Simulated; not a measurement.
A basis-limit estimate, worked out

The pair of HCN (SMILES C#N, atoms 1–3) and SiH4O4 (SMILES O[Si](O)(O)O, atoms 4–12), both closed shells, in one local arrangement (a lower one may exist), relaxed at PBE0-D4/def2-TZVP:

```csv
atom,x (Å),y (Å),z (Å)
C1,-0.8412,0.3809,-2.6652
N2,-1.7143,-0.2106,-3.1155
H3,-0.0384,0.9003,-2.1724
O4,1.5111,-0.7874,1.7185
Si5,0.2947,-0.1170,0.8700
O6,-0.3857,-1.3153,0.0127
O7,0.7722,1.0371,-0.2002
O8,-0.6677,0.6605,1.9281
H9,1.9666,-1.5277,1.3152
H10,-1.0624,-1.1272,-0.6413
H11,1.0077,1.8826,0.1870
H12,-0.8425,0.2239,2.7630
```

Both fragments are computed in the basis of the whole pair.

Program: an electronic-structure code. Basis: def2-TZVPPD and def2-QZVPPD. Cores are frozen in the correlated methods.

Energies in eV:

| quantity | pair | first fragment | second fragment |
| --- | --- | --- | --- |
| Hartree–Fock, triple zeta (X = 3) | -18613.25020 | -2528.27011 | -16084.84530 |
| Hartree–Fock, quadruple zeta (X = 4) | -18613.97885 | -2528.36933 | -16085.47330 |
| MP2 correlation, X = 3 | -38.87726 | -9.37526 | -29.42858 |
| MP2 correlation, X = 4 | -41.76212 | -9.95698 | -31.71952 |
| CCSD(T) correlation, X = 3 | -40.81700 | -9.98131 | -30.76370 |

Task: Work out the interaction energy at the basis limit: extrapolate Hartree–Fock as E(X) = E∞ + A exp(−7.88 √X) and the MP2 correlation as E(X) = E∞ + B X^−2.97 (the exponents that Neese and Valeev fitted for def2-TZVPP and QZVPP, reused here for the diffuse sets), then add CCSD(T) − MP2 in triple zeta.

Result: Each step is linear, so take the differences first (pair − first fragment − second fragment): Hartree–Fock -0.13479 (X = 3) and -0.13622 (X = 4); MP2 correlation -0.07342 and -0.08562; CCSD(T) correlation -0.07199.
Two points give E∞ = E(4) + w [E(4) − E(3)], with w = 1/(exp(7.88 (2 − √3)) − 1) = 0.1377 for Hartree–Fock and w = 1/((4/3)^2.97 − 1) = 0.7407 for the correlation.
Hartree–Fock: -0.13622 + 0.1377 × (-0.00143) = -0.1364 eV.
MP2 correlation: -0.08562 + 0.7407 × (-0.01220) = -0.0947 eV.
CCSD(T) − MP2: -0.07199 − (-0.07342) = 0.0014 eV.
Sum: -0.1364 + (-0.0947) + 0.0014 = -0.2297 eV, or -5.30 kcal/mol. Plain CCSD(T) in triple zeta gives -0.2068 eV, so the larger basis shifts the result by -0.0229 eV.

The T1 diagnostic stays at or below 0.015.

For scale, one of the runs: CCSD(T)/def2-TZVPPD, 367 basis functions (an equivalent command: `dft run in.yaml --threads 2 --backend cuda`). Hardware: 2 CPU threads and a share of one NVIDIA H100, shared host. Wall time 18 s; peak host memory 0.83 GiB.
